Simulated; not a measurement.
The geometry has D2d symmetry (within 0.05 Å) and had no frequency check at the DFT level, so a distortion to lower symmetry isn't ruled out.

Species: Si28H36 (central vacancy) (charge 0, multiplicity 1).

The numbers are results of PBE-D3(BJ)/def2-SVP, not measurements. No frequencies were computed at this level.

Input:
```yaml
crystal:
  periodic: [false, false, false]
  atoms:
    - { symbol: Si, position_ang: [-1.030518, -1.029665, 1.674175] }
    - { symbol: Si, position_ang: [-1.026551, 1.031888, -1.675555] }
    - { symbol: Si, position_ang: [1.030622, -1.027198, -1.675537] }
    - { symbol: Si, position_ang: [1.028265, 1.027068, 1.678557] }
    - { symbol: Si, position_ang: [-2.329323, -2.325847, 0.055369] }
    - { symbol: Si, position_ang: [-2.667539, -0.128918, -2.957996] }
    - { symbol: Si, position_ang: [-2.674081, 0.131161, 2.95237] }
    - { symbol: Si, position_ang: [-2.324679, 2.332095, -0.0583] }
    - { symbol: Si, position_ang: [-0.130644, -2.669382, -2.955962] }
    - { symbol: Si, position_ang: [0.130605, -2.673196, 2.952457] }
    - { symbol: Si, position_ang: [0.135533, 2.674794, -2.954857] }
    - { symbol: Si, position_ang: [-0.133781, 2.667495, 2.960471] }
    - { symbol: Si, position_ang: [2.331196, -2.324921, -0.058253] }
    - { symbol: Si, position_ang: [2.671486, 0.134824, -2.957723] }
    - { symbol: Si, position_ang: [2.668469, -0.135134, 2.960577] }
    - { symbol: Si, position_ang: [2.329544, 2.326154, 0.06171] }
    - { symbol: Si, position_ang: [-3.886195, -1.386823, -1.42742] }
    - { symbol: Si, position_ang: [-3.884944, 1.409399, 1.432115] }
    - { symbol: Si, position_ang: [-1.399123, -3.884631, -1.431165] }
    - { symbol: Si, position_ang: [-1.585295, -1.586549, -4.415235] }
    - { symbol: Si, position_ang: [-1.581092, 1.571612, 4.41847] }
    - { symbol: Si, position_ang: [-1.388854, 3.887846, 1.428663] }
    - { symbol: Si, position_ang: [1.398904, -3.885636, 1.425469] }
    - { symbol: Si, position_ang: [1.574313, -1.583785, 4.417734] }
    - { symbol: Si, position_ang: [1.568705, 1.571229, -4.420875] }
    - { symbol: Si, position_ang: [1.409418, 3.885942, -1.431182] }
    - { symbol: Si, position_ang: [3.887083, -1.396602, 1.433065] }
    - { symbol: Si, position_ang: [3.887079, 1.39837, -1.429106] }
    - { symbol: H, position_ang: [-3.111022, -3.106708, 1.056057] }
    - { symbol: H, position_ang: [-3.537363, 0.820114, -3.683698] }
    - { symbol: H, position_ang: [-3.551438, -0.816997, 3.670048] }
    - { symbol: H, position_ang: [-3.103196, 3.114479, -1.060328] }
    - { symbol: H, position_ang: [0.818734, -3.541624, -3.678238] }
    - { symbol: H, position_ang: [-0.818175, -3.548805, 3.671458] }
    - { symbol: H, position_ang: [-0.81076, 3.552677, -3.674402] }
    - { symbol: H, position_ang: [0.81281, 3.538463, 3.688079] }
    - { symbol: H, position_ang: [3.113565, -3.102794, -1.060797] }
    - { symbol: H, position_ang: [3.546663, -0.811266, -3.680864] }
    - { symbol: H, position_ang: [3.539662, 0.81222, 3.686833] }
    - { symbol: H, position_ang: [3.110565, 3.105561, 1.06418] }
    - { symbol: H, position_ang: [-4.581692, -2.481882, -2.131542] }
    - { symbol: H, position_ang: [-5.013001, -0.676743, -0.820687] }
    - { symbol: H, position_ang: [-5.032716, 0.724918, 0.835155] }
    - { symbol: H, position_ang: [-4.550927, 2.516069, 2.147571] }
    - { symbol: H, position_ang: [-2.5002, -4.56323, -2.142883] }
    - { symbol: H, position_ang: [-0.703707, -5.023514, -0.829973] }
    - { symbol: H, position_ang: [-2.507565, -2.508696, -5.094585] }
    - { symbol: H, position_ang: [-0.910927, -0.913559, -5.530656] }
    - { symbol: H, position_ang: [-2.492719, 2.480948, 5.128197] }
    - { symbol: H, position_ang: [-0.890441, 0.87724, 5.511008] }
    - { symbol: H, position_ang: [-2.48555, 4.584419, 2.129192] }
    - { symbol: H, position_ang: [-0.675122, 5.014318, 0.825518] }
    - { symbol: H, position_ang: [0.701934, -5.021938, 0.82119] }
    - { symbol: H, position_ang: [2.499848, -4.567195, 2.134547] }
    - { symbol: H, position_ang: [0.884354, -0.897835, 5.515909] }
    - { symbol: H, position_ang: [2.48635, -2.498571, 5.120023] }
    - { symbol: H, position_ang: [0.860736, 0.865578, -5.495334] }
    - { symbol: H, position_ang: [2.4697, 2.472462, -5.153658] }
    - { symbol: H, position_ang: [0.719503, 5.03179, -0.836748] }
    - { symbol: H, position_ang: [2.515992, 4.556286, -2.142609] }
    - { symbol: H, position_ang: [4.569543, -2.498914, 2.139105] }
    - { symbol: H, position_ang: [5.023725, -0.6941, 0.835786] }
    - { symbol: H, position_ang: [5.022881, 0.695249, -0.83094] }
    - { symbol: H, position_ang: [4.571452, 2.500291, -2.13395] }
basis:
  gaussian: { orbitals: def2-svp }
hamiltonian:
  xc: pbe
  dispersion: d3bj
relax:
  max_steps: 150
  f_tol: 0.02
scf:
  lower_state_search: light
```

Output:

```
Functional definition: PBE
7576 factors; their error is unknown
mean field evaluation 1: about -220974.0459 eV, gradient 4.4e1 eV
mean field evaluation 2: about -220954.4370 eV, gradient 9.3e1 eV
mean field evaluation 4: about -220982.3799 eV, gradient 4.8e0 eV
mean field evaluation 8: about -220982.4443 eV, gradient 6.6e-1 eV
mean field evaluation 16: about -220981.5973 eV, gradient 9.9e-4 eV
mean field -220981.59729778 eV, -8120.9239139870 hartree, gradient 2.6e-5 eV, S^2 0.000000; 0 other end points of the search recorded, 0 dependent functions left out
reference -220981.59739342 eV, -8120.9239175015 hartree; 214, 214 occupied and 470, 470 virtual orbitals, 7576 factors
relax step   1: F+E_penalty+E_count = -220986.79115700 eV  Δ(F+E_penalty+E_count) = +0.000e0 eV  max|allowed force component| = 7.198e-1 eV/Å  Δτ_max = 0.0000 Å  (35 SCF iters, accepted)
these checks for a lower state are left out or cut short: starts, cluster_reference, orbital_swaps, neighbouring_geometries, increment
7576 factors; their error is unknown
mean field -220982.85433460 eV, -8120.9701092382 hartree, gradient 1.7e-5 eV, S^2 0.000000; 0 other end points of the search recorded, 0 dependent functions left out
reference -220982.85442946 eV, -8120.9701127242 hartree; 214, 214 occupied and 470, 470 virtual orbitals, 7576 factors
relax step   2: F+E_penalty+E_count = -220987.94813043 eV  Δ(F+E_penalty+E_count) = -1.157e0 eV  max|allowed force component| = 2.568e-1 eV/Å  Δτ_max = 0.1946 Å  (39 SCF iters, accepted)
these checks for a lower state are left out or cut short: starts, cluster_reference, orbital_swaps, neighbouring_geometries, increment
7576 factors; their error is unknown
mean field evaluation 32: about -220984.0104 eV, gradient 2.8e-1 eV
mean field -220983.11005459 eV, -8120.9795067744 hartree, gradient 2.2e-5 eV, S^2 0.000000; 0 other end points of the search recorded, 0 dependent functions left out
reference -220983.11014894 eV, -8120.9795102415 hartree; 214, 214 occupied and 470, 470 virtual orbitals, 7576 factors
relax step   3: F+E_penalty+E_count = -220988.27320418 eV  Δ(F+E_penalty+E_count) = -3.251e-1 eV  max|allowed force component| = 1.030e-1 eV/Å  Δτ_max = 0.2000 Å  (33 SCF iters, accepted)
these checks for a lower state are left out or cut short: starts, cluster_reference, orbital_swaps, neighbouring_geometries, increment
7576 factors; their error is unknown
mean field -220983.11433345 eV, -8120.9796640196 hartree, gradient 2.6e-5 eV, S^2 0.000000; 0 other end points of the search recorded, 0 dependent functions left out
reference -220983.11442755 eV, -8120.9796674778 hartree; 214, 214 occupied and 470, 470 virtual orbitals, 7576 factors
relax step   4: F+E_penalty+E_count = -220988.31862052 eV  Δ(F+E_penalty+E_count) = -4.542e-2 eV  max|allowed force component| = 8.963e-2 eV/Å  Δτ_max = 0.0972 Å  (33 SCF iters, accepted)
these checks for a lower state are left out or cut short: starts, cluster_reference, orbital_swaps, neighbouring_geometries, increment
7576 factors; their error is unknown
mean field -220983.13005725 eV, -8120.9802418586 hartree, gradient 1.6e-5 eV, S^2 0.000000; 0 other end points of the search recorded, 0 dependent functions left out
reference -220983.13015152 eV, -8120.9802453228 hartree; 214, 214 occupied and 470, 470 virtual orbitals, 7576 factors
relax step   5: F+E_penalty+E_count = -220988.32239488 eV  Δ(F+E_penalty+E_count) = -3.774e-3 eV  max|allowed force component| = 2.180e-2 eV/Å  Δτ_max = 0.0224 Å  (34 SCF iters, accepted)
these checks for a lower state are left out or cut short: starts, cluster_reference, orbital_swaps, neighbouring_geometries, increment
7576 factors; their error is unknown
mean field -220983.12906902 eV, -8120.9802055418 hartree, gradient 1.8e-5 eV, S^2 0.000000; 0 other end points of the search recorded, 0 dependent functions left out
reference -220983.12916308 eV, -8120.9802089986 hartree; 214, 214 occupied and 470, 470 virtual orbitals, 7576 factors
relax step   6: F+E_penalty+E_count = -220988.32377513 eV  Δ(F+E_penalty+E_count) = -1.380e-3 eV  max|allowed force component| = 5.600e-3 eV/Å  Δτ_max = 0.0174 Å  (35 SCF iters, accepted)
7576 factors; their error is unknown
mean field evaluation 64: about -220983.9045 eV, gradient 5.6e0 eV
mean field -220983.12906902 eV, -8120.9802055418 hartree, gradient 1.8e-5 eV, S^2 0.000000; 1 other end points of the search recorded, 0 dependent functions left out
reference -220983.12916309 eV, -8120.9802089986 hartree; 214, 214 occupied and 470, 470 virtual orbitals, 7576 factors
Total energy: -220988.32386920 eV, -8121.1711109271 hartree
Atom 0 at    -0.867327    -0.867375     1.602470 Å, force     0.002478     0.001790     0.005267 eV/Å
Atom 1 at    -0.867066     0.868025    -1.602494 Å, force     0.002438    -0.001668    -0.005440 eV/Å
Atom 2 at     0.866620    -0.867428    -1.602969 Å, force    -0.002340     0.001837    -0.005476 eV/Å
Atom 3 at     0.867656     0.866772     1.602987 Å, force    -0.002389    -0.001558     0.005600 eV/Å
Atom 4 at    -2.206994    -2.200484     0.105657 Å, force     0.001636     0.002291     0.001158 eV/Å
Atom 5 at    -2.584106    -0.054125    -2.945772 Å, force     0.002027    -0.001639    -0.001094 eV/Å
Atom 6 at    -2.583207     0.055617     2.946330 Å, force     0.001980     0.001267     0.001227 eV/Å
Atom 7 at    -2.201973     2.204930    -0.104386 Å, force     0.002184    -0.002057    -0.000438 eV/Å
Atom 8 at    -0.057407    -2.586443    -2.942130 Å, force    -0.001952     0.001664    -0.000617 eV/Å
Atom 9 at     0.054963    -2.586934     2.942255 Å, force     0.001878     0.001323     0.000303 eV/Å
Atom 10 at     0.055832     2.585564    -2.944378 Å, force     0.001201    -0.001438    -0.000733 eV/Å
Atom 11 at    -0.054355     2.584682     2.945325 Å, force    -0.001479    -0.001440     0.000632 eV/Å
Atom 12 at     2.205584    -2.201152    -0.105684 Å, force    -0.001719     0.002387    -0.000557 eV/Å
Atom 13 at     2.581481     0.054274    -2.949383 Å, force    -0.001820     0.000855    -0.001102 eV/Å
Atom 14 at     2.582768    -0.056711     2.947726 Å, force    -0.002131    -0.001000     0.001417 eV/Å
Atom 15 at     2.206253     2.199875     0.104401 Å, force    -0.001951    -0.002445    -0.000137 eV/Å
Atom 16 at    -3.819324    -1.343640    -1.418146 Å, force     0.000223    -0.003530     0.000476 eV/Å
Atom 17 at    -3.814139     1.356985     1.424969 Å, force    -0.000011     0.003610    -0.000126 eV/Å
Atom 18 at    -1.358540    -3.815842    -1.419550 Å, force    -0.003677     0.000107     0.000977 eV/Å
Atom 19 at    -1.548791    -1.550005    -4.434042 Å, force    -0.000314    -0.000661     0.000293 eV/Å
Atom 20 at    -1.545065     1.546807     4.437033 Å, force     0.000292     0.001422    -0.000287 eV/Å
Atom 21 at    -1.345460     3.818762     1.418143 Å, force    -0.003043    -0.000558    -0.000833 eV/Å
Atom 22 at     1.351594    -3.816865     1.416143 Å, force     0.003315    -0.000024    -0.000781 eV/Å
Atom 23 at     1.544613    -1.550682     4.435896 Å, force     0.000508    -0.000602    -0.000333 eV/Å
Atom 24 at     1.542323     1.546070    -4.438888 Å, force     0.000361     0.000896     0.000290 eV/Å
Atom 25 at     1.358413     3.814515    -1.422505 Å, force     0.003088    -0.000381     0.000516 eV/Å
Atom 26 at     3.816945    -1.351420     1.423608 Å, force    -0.000534    -0.003401    -0.000225 eV/Å
Atom 27 at     3.817010     1.344804    -1.422666 Å, force    -0.000343     0.003048     0.000082 eV/Å
Atom 28 at    -2.961481    -2.951696     1.185975 Å, force    -0.000797    -0.000757    -0.003537 eV/Å
Atom 29 at    -3.398054     1.033087    -3.602906 Å, force    -0.000989     0.000072     0.001491 eV/Å
Atom 30 at    -3.400752    -1.030797     3.600253 Å, force    -0.000815     0.000159    -0.001295 eV/Å
Atom 31 at    -2.955586     2.958230    -1.183847 Å, force    -0.001243     0.000286     0.003268 eV/Å
Atom 32 at     1.028944    -3.404063    -3.596054 Å, force    -0.000049    -0.001198     0.001499 eV/Å
Atom 33 at    -1.032374    -3.404213     3.595024 Å, force     0.000034    -0.000845    -0.001366 eV/Å
Atom 34 at    -1.031076     3.404184    -3.596178 Å, force     0.000099     0.000646     0.001579 eV/Å
Atom 35 at     1.033399     3.399427     3.600620 Å, force     0.000115     0.000791    -0.001775 eV/Å
Atom 36 at     2.960404    -2.952561    -1.185624 Å, force     0.000597    -0.000916     0.003295 eV/Å
Atom 37 at     3.396094    -1.033195    -3.605322 Å, force     0.000481     0.000061     0.001560 eV/Å
Atom 38 at     3.398004     1.029726     3.604537 Å, force     0.000870    -0.000049    -0.001703 eV/Å
Atom 39 at     2.961834     2.951738     1.183484 Å, force     0.000847     0.000622    -0.003055 eV/Å
Atom 40 at    -4.411250    -2.562726    -2.083082 Å, force     0.000014     0.000542     0.000161 eV/Å
Atom 41 at    -4.952255    -0.571986    -0.807519 Å, force     0.000420     0.002002     0.000110 eV/Å
Atom 42 at    -4.959034     0.599489     0.818876 Å, force     0.000728    -0.002397    -0.000529 eV/Å
Atom 43 at    -4.389577     2.580175     2.097057 Å, force    -0.000242    -0.001122    -0.000370 eV/Å
Atom 44 at    -2.580945    -4.393635    -2.090985 Å, force     0.000717    -0.000098     0.000289 eV/Å
Atom 45 at    -0.600507    -4.958506    -0.809911 Å, force     0.001496     0.000553     0.000419 eV/Å
Atom 46 at    -2.531829    -2.531508    -5.020348 Å, force    -0.000186    -0.000282    -0.000534 eV/Å
Atom 47 at    -0.834350    -0.838217    -5.552460 Å, force     0.000495     0.000918     0.000088 eV/Å
Atom 48 at    -2.526064     2.527694     5.027679 Å, force    -0.000769     0.000705    -0.000007 eV/Å
Atom 49 at    -0.828038     0.832886     5.552497 Å, force     0.000194    -0.000863    -0.000733 eV/Å
Atom 50 at    -2.564598     4.410559     2.082982 Å, force     0.000780     0.000576     0.000055 eV/Å
Atom 51 at    -0.573812     4.951618     0.807376 Å, force     0.001138    -0.000329    -0.000595 eV/Å
Atom 52 at     0.586206    -4.953149     0.803824 Å, force    -0.001537     0.000484    -0.000606 eV/Å
Atom 53 at     2.571522    -4.403689     2.084080 Å, force    -0.001003    -0.000299    -0.000297 eV/Å
Atom 54 at     0.827581    -0.838260     5.552301 Å, force    -0.000107     0.000995    -0.000589 eV/Å
Atom 55 at     2.526307    -2.531710     5.025170 Å, force     0.000512    -0.000735     0.000123 eV/Å
Atom 56 at     0.823589     0.830704    -5.552381 Å, force    -0.000142    -0.000620     0.001302 eV/Å
Atom 57 at     2.522948     2.525517    -5.032466 Å, force     0.001103     0.001165     0.000431 eV/Å
Atom 58 at     0.600561     4.958594    -0.815333 Å, force    -0.001494    -0.000571     0.000959 eV/Å
Atom 59 at     2.581542     4.390697    -2.093939 Å, force    -0.001249     0.000835     0.000127 eV/Å
Atom 60 at     4.398112    -2.574137     2.091474 Å, force     0.000436     0.000800    -0.000068 eV/Å
Atom 61 at     4.957779    -0.587172     0.818388 Å, force    -0.000502     0.001970    -0.000410 eV/Å
Atom 62 at     4.952111     0.573526    -0.815631 Å, force    -0.000472    -0.002081     0.000599 eV/Å
Atom 63 at     4.406442     2.565097    -2.087556 Å, force     0.000616    -0.001112     0.000054 eV/Å
Dipole moment:    -0.000285    -0.000300    -0.000008 e Å
```

Cost: about 50 core-minutes (a rough figure).
